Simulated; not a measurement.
**Which method gave which barrier?**

Saddle point of CH9AlAsN, singlet (CH₆AlN ([CH3][AlH][NH2]) + AsH₃ → CH₇AlAsN ([CH3][Al]([NH2])[AsH2]) + H₂; bonds formed: Al1–As6, H2–H5; bonds broken: Al1–H2, H5–As6), PBE0-D4/def2-TZVP structure:

Al1  (-0.291, 0.292, 0.165)
H2  (-1.707, 0.600, -0.766)
C3  (1.181, 1.436, -0.374)
N4  (-0.749, -0.157, 1.816)
H5  (-1.248, -0.289, -1.166)
As6  (-0.166, -1.805, -1.610)
H7  (1.241, 1.509, -1.463)
H8  (2.136, 1.036, -0.021)
H9  (1.078, 2.448, 0.025)
H10  (-0.104, -0.131, 2.590)
H11  (-1.588, -0.643, 2.083)
H12  (-0.862, -2.644, -0.547)
H13  (1.078, -1.651, -0.732)
(Å)

Program: an electronic-structure code. Basis: def2-TZVPP, with def2-QZVPP for the basis limit. Cores are frozen in the correlated methods. Filled d shells of the heavier atoms are correlated. The def2 sets are not built for correlating such inner shells, so the correlated values are less sure here. Extrapolation: Hartree–Fock as exp(−7.88 √X), correlation as X^−2.97. Four methods, as single points on the PBE0-D4 structures, gave these electronic barriers from the start structure: 0.753, 0.814, 1.075, 1.691 eV.

The methods were, in alphabetical order, HF, MP2, PBE-D4, r2SCAN-D4. Which gave which? (A judgement: the text doesn't fix the answer.)

The calculation gives: PBE-D4 0.753; r2SCAN-D4 0.814; MP2 1.075; HF 1.691 eV. For comparison, CCSD(T) at an estimated basis limit (MP2 extrapolated from triple and quadruple zeta, plus CCSD(T) − MP2 in triple zeta) gives 1.077 eV.

No T1 diagnostic of these runs exceeds 0.012.

Labels in which every atom is bracketed show which atoms are joined, not bond orders.

For scale, one of the runs: CCSD(T)/def2-TZVPP, 278 basis functions, launched by `dft run in.yaml --threads 8 --pin off --events-out ev --progress --plain --max-ram 19148MiB`. The run took 100 s on 8 CPU threads of an AMD EPYC 7B13 (shared host), with 7.7 GiB of host memory at its peak.
